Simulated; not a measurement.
Reactions of CH7GaSn, SMILES `[CH3][GaH][SnH3]`.

Computed with an electronic-structure code on PBE0-D4/def2-TZVP structures; ΔE is electronic, products minus reactants. CCSD(T)/CBS is the MP2 limit (def2-TZVPP, def2-QZVPP) plus CCSD(T) − MP2 in def2-TZVPP, frozen cores. This one scheme is used for every species, atoms too. For atomizations the MP2-based limit and the directly extrapolated one differ by several kJ/mol either way, and by 10 to 25 for some Ge, Se and Sn compounds, so smaller differences from it don't rank the levels. DFT in def2-TZVPP. No spin–orbit coupling; open shells (•) take unrestricted orbitals. Spin–orbit coupling would lower the free atoms: a little for C; clearly for Ga; strongly for Sn. Elements past krypton have def2 core potentials. Bonds to Ga, Ge, Se, Sn are less sure, by a few kJ/mol each and by 10 to 20 or more in all where they break to atoms, as the def2 sets lack core-valence functions. Scalar relativity is left out up to krypton. One conformer a species, not always the lowest.

```
                                                                                 reaction  MP2/CBS(def2) (eV)  r2SCAN-D4 (eV)  ωB97M-V (eV)
                     `[CH3][GaH][SnH3]` + `CC(F)Cl` → `C[C](F)(Cl)[SnH3]` + `[CH3][GaH2]`                0.99            1.01          0.97
                 `[CH3][GaH][SnH3]` + `NC(F)[SeH]` → `[CH3][GaH][SeH]` + `N[CH](F)[SnH3]`               -0.89           -0.83         -0.85
                          `[CH3][GaH][SnH3]` + `FCCF` → `FC[CH](F)[SnH3]` + `[CH3][GaH2]`                0.99            0.96          0.93
                                               `[CH3][GaH][SnH3]` → C• + Ga• + 7 H• + Sn•               28.53           28.75         28.66
                             `[CH3][GaH][SnH3]` + `CSP` → `PS[CH2][SnH3]` + `[CH3][GaH2]`                0.78            0.87          0.82
                `[CH3][GaH][SnH3]` + `C=C=C(N)F` → `C=C=[C](F)[SnH3]` + `[CH3][GaH][NH2]`               -0.39           -0.19         -0.24
                          `[CH3][GaH][SnH3]` + `C#CSS` → `[CH3][GaH][S]S` + `C#[C][SnH3]`               -1.02           -0.88         -0.98
`[CH3][GaH][SnH3]` + `[NH2][GeH]([F])[Cl]` → `[GaH2][SnH3]` + `[CH3][Ge]([NH2])([F])[Cl]`               -0.09           -0.14         -0.14
```

Question: Give the CCSD(T)/CBS values in the same order. (Best estimate.)

Answer: The calculation gave: 1.00, -0.87, 0.98, 28.96, 0.81, -0.35, -1.04, -0.11 eV.

Largest T1 diagnostic: 0.014, for `C=C=[C](F)[SnH3]`.

Wall-clock times of runs on species here (6 to 11 atoms): PBE0-D4/def2-TZVPP single point (20 runs), 1.1 to 7 s each on 2 to 4 threads; B97M-V/def2-TZVPP single point (15 runs), 3 to 19 s each on 2 to 4 threads; wB97M-V/def2-TZVPP single point (20 runs), 3.4 to 23 s each on 2 to 4 threads; MP2/def2-QZVPP single point (19 runs), 3.4 to 45 s each on 2 to 4 threads, plus one NVIDIA H100 GPU for one of the runs; PBE0-D4/def2-TZVP relaxation (20 runs), 5.5 s to 1.7 min each on 2 to 4 threads, plus one NVIDIA H100 GPU for one of the runs; PBE0-D4/def2-TZVP vibrational analysis (15 runs), 32 s to 5 min each on 2 to 4 threads. They ran on various AMD EPYC, Arm Neoverse and Intel Xeon processors (where recorded). Some hosts and some GPUs were shared with other jobs. The program was a development build.
